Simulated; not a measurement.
A set of 12 reactions (ligand exchange), with CCSD(T)/CBS values in kJ/mol:

| reaction | ΔE |
| --- | --- |
| `C[O][AlH][F]` + CH₃OH → `C[O][AlH][O]C` + H–F | 54.9 |
| `[CH3][Ge]([OH])([OH])[OH]` + HCl → `[CH3][Ge]([OH])([OH])[Cl]` + H₂O | -40.0 |
| `C=C[SiH](F)[GeH3]` + `BO` → `BO[SiH](F)C=C` + GeH₄ | -98.4 |
| `N=[CH][AlH][F]` + `N[SiH3]` → `[F][AlH][NH][SiH3]` + `C=N` | -120.6 |
| `[SiH3][GeH2][CH2]S` + H₂S → `[SiH3][GeH2][SH]` + CH₃SH | -55.4 |
| `[SiH3]/N=C1\C[SiH2]1` + `NCCO` → `OCCN[SiH3]` + `N=C1C[SiH2]1` | -10.4 |
| `[F][Sb]([F])[Cl]` + H–F → `[F][Sb]([F])[F]` + HCl | 11.3 |
| `[OH][Ge][Br]` + H₂S → `[SH][Ge][Br]` + H₂O | -5.6 |
| `CS[SiH2]O[SiH3]` + H₂S → `CS[SiH2]S` + `O[SiH3]` | 53.8 |
| `[SiH3]/N=C1\C[SiH2]1` + `O[AsH2]` → `[SiH3]O[AsH2]` + `N=C1C[SiH2]1` | -58.2 |
| `[CH3][GeH]([NH2])[NH2]` + H₂S → `[CH3][GeH]([NH2])[SH]` + NH₃ | -41.7 |
| `[SiH3][C](=S)[GeH3]` + `[CH3][Ga]([CH3])[OH]` → `[CH3][Ga]([CH3])[O][SiH3]` + `S=[CH][GeH3]` | -105.1 |

Computed with an electronic-structure code on PBE0-D4/def2-TZVP structures; ΔE is electronic, products minus reactants. CBS: MP2 limit from def2 TZ/QZ plus the TZ coupled-cluster correction, frozen cores. This one scheme is used for every species. Double bonds are as drawn, so ΔE can hold a change between cis and trans. Functionals use def2-TZVPP. B3LYP here is the variant with VWN-RPA as its local correlation; programs differ in this. def2 core potentials past Kr. For As, Br, Ga, Ge, Sb outer-core shells are correlated without core-valence functions, which leaves a few kJ/mol of doubt a bond. Scalar relativity is left out up to krypton. One conformer a species, not always the lowest.

Problem. Give the mean, mean absolute and largest difference (level minus CCSD(T)/CBS, kJ/mol) for: PBE-D4, PBE0-D4, B3LYP-D4, ωB97X-V, ωB97M-V, r2SCAN, PBE0, B3LYP, MP2/def2-TZVPP, SCS-MP2/def2-TZVPP, CCSD/def2-TZVPP, HF/def2-QZVPP, MP2/def2-QZVPP, HF/CBS(def2). (Best estimate.)

Solution. Computed: 
| level | mean | mean absolute | largest |
| --- | --- | --- | --- |
| PBE-D4 | 2.1 | 8.2 | 23.0 |
| PBE0-D4 | 0.1 | 6.0 | 13.9 |
| B3LYP-D4 | -0.2 | 2.5 | -6.2 |
| ωB97X-V | 0.1 | 3.3 | 12.1 |
| ωB97M-V | -0.1 | 2.5 | 8.4 |
| r2SCAN | -0.7 | 3.5 | -8.5 |
| PBE0 | -0.2 | 5.8 | -13.5 |
| B3LYP | -0.6 | 4.1 | -13.2 |
| MP2/def2-TZVPP | -0.4 | 1.8 | -4.3 |
| SCS-MP2/def2-TZVPP | -0.6 | 4.1 | 9.0 |
| CCSD/def2-TZVPP | -0.3 | 4.2 | -8.0 |
| HF/def2-QZVPP | -5.6 | 13.5 | -33.8 |
| MP2/def2-QZVPP | -0.7 | 1.7 | -4.1 |
| HF/CBS(def2) | -5.6 | 13.7 | -33.9 |

The largest T1 diagnostic in the set is 0.015, for `[F][Sb]([F])[F]` (customary mark 0.02).

CCSD(T)/CBS is a level of theory with its own doubt, and the functionals carry their triple-zeta basis error, so these figures describe this set and don't rank the functionals.

Wall times of runs on species here (2 to 14 atoms): PBE-D4/def2-TZVPP single point (40 runs), 0.2 to 7.5 s each on 2 to 4 threads, plus one NVIDIA H100 GPU for 2 of the runs; wB97X-V/def2-TZVPP single point (40 runs), 0.4 to 18 s each on 2 to 4 threads, plus one NVIDIA H100 GPU for 2 of the runs; MP2/def2-QZVPP single point (26 runs), 4.3 to 85 s each on 2 to 4 threads, plus one NVIDIA H100 GPU for one of the runs; PBE0-D4/def2-TZVP vibrational analysis (34 runs), 0.8 s to 4.9 min each on 2 to 4 threads, plus one NVIDIA H100 GPU for 2 of the runs. They ran on various AMD EPYC, Arm Neoverse and Intel Xeon processors (where recorded). Some hosts and some GPUs were shared with other jobs. The program was a development build.
